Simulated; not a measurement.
I I, configuration [Kr] 4d10 5s2 5p4 4f1 (not the ground configuration).

Method: non-relativistic Kohn-Sham, PBE, spin-unpolarised, spherical densities, point nucleus; relativity is left out, which matters for an element this heavy; computed with a radial shooting solver on a logarithmic mesh with Libxc functionals.

Energy parts (hartree):
| part | energy |
|---|---|
| total | -6919.65283 |
| kinetic | 6917.13566 |
| electron-nucleus | -16412.60936 |
| Hartree | 2751.48746 |
| exchange-correlation | -175.66659 |

Orbitals (lengths in bohr, moments of r in powers of bohr; r(max) is where P^2 peaks; r(90%) holds 90 % of the orbital's charge):
orbital,occ.,eigenvalue (hartree),r(max),r(90%)
1s,2,-1163.308,0.01900,0.0510
2s,2,-175.5063,0.1049,0.190
2p,6,-164.9446,0.08202,0.170
3s,2,-35.57218,0.2988,0.480
3p,6,-31.13178,0.2853,0.476
3d,10,-22.88029,0.2325,0.453
4s,2,-6.41906,0.7078,1.11
4p,6,-4.86618,0.7269,1.18
4d,10,-2.21989,0.7751,1.39
5s,2,-0.84425,1.762,2.90
5p,4,-0.50007,2.005,3.46
6s,0,-0.12655,4.786,8.14
5d,0,-0.09370,3.199,6.87
6p,0,-0.07114,6.217,11.6
4f,1,-0.01588,16.52,23.8

The highest occupied level is 4f at -0.432 eV. The configuration is held as typed, so some empty levels lie below it. Summed over all electrons, <r^2> = 373.4 bohr^2, which gives a Langevin (diamagnetic) susceptibility term of -296 x 10^-6 cm^3/mol.

The run behind this took 0.16 s (wall time) on one thread (processor not recorded).
